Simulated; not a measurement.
Z-matrix (Å, degrees):
```
C
O 1 1.3244
H 1 1.0907 2 118.33
C 2 1.3981 1 104.46 3 -180.00
N 4 1.3212 2 113.84 1 0.00
C 5 1.3398 4 105.35 2 0.00
H 6 1.0901 5 123.75 4 179.99
H 4 1.0904 5 129.51 6 180.00
```
Charge +1, spin multiplicity 2.

The numbers are results of frozen-core CCSD(T)/cc-pVTZ // PBE-D3(BJ)/def2-TZVP, not measurements.

```json
{
 "HF energy": "-244.42158 Ha",
 "MP2 correlation energy": "-0.84060 Ha"
}
```

### Question
Estimate the CCSD correlation energy, the (T) correction, the total energy and the T1 diagnostic.

### Answer

```json
{
 "CCSD correlation energy": "-0.86259 Ha",
 "(T) correction": "-0.04336 Ha",
 "CCSD(T) total energy": "-245.32754 Ha",
 "T1 diagnostic": "0.022"
}
```
